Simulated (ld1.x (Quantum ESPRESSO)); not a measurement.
**Building the RRKJ potential for Ge (Z = 32) (PBE, fully relativistic).**

germanium, norm-conserving RRKJ (Kleinman–Bylander form), made with ld1.x (Quantum ESPRESSO) 7.5 (PBE, fully relativistic). Core [Ar] 3d10, reference 4s2 4p0 (charge +2). Waves: 4s (bound): rc 1.25 bohr; 4p (bound, empty): rc 1.65 bohr; 4d channel at -0.2 Ry: rc 1.25 bohr. Local part: all-electron potential smoothed inside 1.60 bohr (lloc = -1). Core correction: none. rho0 = 0.005.

Open shells are filled in proportion to 2j + 1 (rel_dist='average').

All-electron outer shells of the reference configuration (PBE, scalar-relativistic, ld1.x):

```json
{"shell": "4s", "level (eV)": "-29.25", "outermost node (bohr)": "0.77", "outermost maximum (bohr)": "1.66"}
{"shell": "4p", "level (eV)": "-19.81", "outermost node (bohr)": "0.81", "outermost maximum (bohr)": "1.98"}
```

Task: Does the generator finish with these settings?

Result: No. ld1.x (Quantum ESPRESSO) 7.5 stopped with "compute_chi: n is too large": the Bessel-function wave could not be built (negative determinant in compute_phi), and the routine for χ then failed on it.

Run time: the calculation behind this lasted 0.15 s of wall time on one thread (processor not recorded).
